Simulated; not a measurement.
One change: `CC(C)[Si]F` becomes `CC(C)BCl`.

PBE0-D4/def2-TZVP geometries, multiplicity 1. Each molecule was computed in one conformer, which needn't be the lowest.

| property | `CC(C)[Si]F` |
| --- | --- |
| size of the dipole moment (B3LYP/def2-TZVPP) / D | 1.66 |
| LUMO energy (ωB97M-V/def2-TZVPP) / eV | -0.08 |
| size of the dipole moment (PBE/def2-TZVPP) / D | 1.66 |
| size of the dipole moment (ωB97M-V/def2-TZVPP) / D | 1.60 |
| HOMO energy (B3LYP/def2-TZVPP) / eV | -6.16 |
| zero-point energy (PBE0-D4/def2-TZVP) / kJ/mol | 250.0 |

**Question.** What does the change do to each property? (An estimate is asked.)

**Answer.** The program gave:
```json
{"property": "size of the dipole moment (B3LYP/def2-TZVPP) / D", "`CC(C)BCl`": "1.29", "shift": "-0.37"}
{"property": "LUMO energy (ωB97M-V/def2-TZVPP) / eV", "`CC(C)BCl`": "0.78", "shift": "0.86"}
{"property": "size of the dipole moment (PBE/def2-TZVPP) / D", "`CC(C)BCl`": "1.24", "shift": "-0.42"}
{"property": "size of the dipole moment (ωB97M-V/def2-TZVPP) / D", "`CC(C)BCl`": "1.28", "shift": "-0.32"}
{"property": "HOMO energy (B3LYP/def2-TZVPP) / eV", "`CC(C)BCl`": "-7.97", "shift": "-1.81"}
{"property": "zero-point energy (PBE0-D4/def2-TZVP) / kJ/mol", "`CC(C)BCl`": "281.4", "shift": "31.4"}
```

With PBE0 the HOMO falls by 1.85 eV and the LUMO rises by 0.87 eV, so the gap widens by about 2.72 eV. PBE moves the HOMO by -1.60 eV and ωB97M-V by -2.03 eV. The zero-point energy changes by 31.4 kJ/mol with +3 modes. Dipoles are sizes alone; their direction can turn.

B3LYP here is the variant with VWN-RPA as its local correlation; programs differ in this.

Positive LUMOs are unbound, so they and the gaps depend on the basis.

Wall times of runs on species here (12 to 13 atoms): PBE0-D4/def2-TZVPP single point (2 runs), 3 to 3.2 s each; B97M-V/def2-TZVPP single point (2 runs), 8.5 to 11 s each; wB97M-V/def2-TZVPP single point (2 runs), 12 to 13 s each; PBE0-D4/def2-TZVP relaxation (2 runs), 42 to 49 s each; PBE0-D4/def2-TZVP vibrational analysis (2 runs), 2.7 to 3.2 min each. They ran on 4 threads of Arm Neoverse V1 or Arm Neoverse V2. The hosts were shared with other jobs. The program was a development build.
